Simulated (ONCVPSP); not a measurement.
## How hard is this ruthenium (Ru) ONCV potential?

```json
{
  "Element": "Ru",
  "Generator": "ONCVPSP 4.0.1",
  "Type": "optimised norm-conserving Vanderbilt (ONCV)",
  "Functional": "PBE",
  "Relativity": "scalar-relativistic",
  "Frozen core": "[Ar] 3d10",
  "Valence charge": "16",
  "Reference configuration": "4s2 4p6 4d8",
  "Partial waves": "4s: rc 1.55 bohr, ncon 4, nbas 7, qcut 8.1 1/bohr, 3 projectors, debl 0.5 Ha; 4p: rc 1.30 bohr, ncon 3, nbas 6, qcut 5.6 1/bohr, 2 projectors, debl 1.7 Ha; 4d: rc 1.70 bohr, ncon 4, nbas 9, qcut 7.9 1/bohr, 2 projectors, debl 2.4 Ha",
  "Local potential": "polynomial inside 0.85 bohr (lpopt 5, dvloc0 0 Ha)",
  "Core correction": "Teter function, fcfact 2.75, rcfact 1.1"
}
```

In the s channel the program set the typed energies aside and used -2.705, 0.250, 0.750 Ha.

**Question.** For each optimised wave give the share of its norm inside rc, the residual kinetic energy above qcut (Ha) and the cutoffs (Ha) for errors of 10, 1, 0.1 and 0.01 mHa per electron.

**Answer.**

| wave | norm inside rc | residual KE | 10 mHa | 1 mHa | 0.1 mHa | 0.01 mHa |
| --- | --- | --- | --- | --- | --- | --- |
| 4s | 0.923 | 2.8e-06 | 18.5 | 23.8 | 27.8 | 30.9 |
| s projector 2 | 0.025 | 1.7e-06 | 11.6 | 19.9 | 25.5 | 29.9 |
| s projector 3 | 0.050 | 4.5e-06 | 15.4 | 22.4 | 27.6 | 31.5 |
| 4p | 0.704 | 1.2e-03 | 10.9 | 20.4 | 70.8 | not reached |
| p projector 2 | 0.034 | 1.6e-04 | 8.0 | 11.4 | 21.2 | 62.1 |
| 4d | 0.553 | 4.8e-06 | 17.5 | 22.5 | 26.6 | 30.3 |
| d projector 2 | 0.098 | 1.7e-05 | 18.3 | 23.9 | 28.3 | 33.4 |

The occupied waves need 24 Ha and 71 Ha for 1 and 0.1 mHa. 1 of 4 tests not solved or not reliable.

Cost: the ONCVPSP run behind this took 3.2 s (wall time) on one thread (processor not recorded).
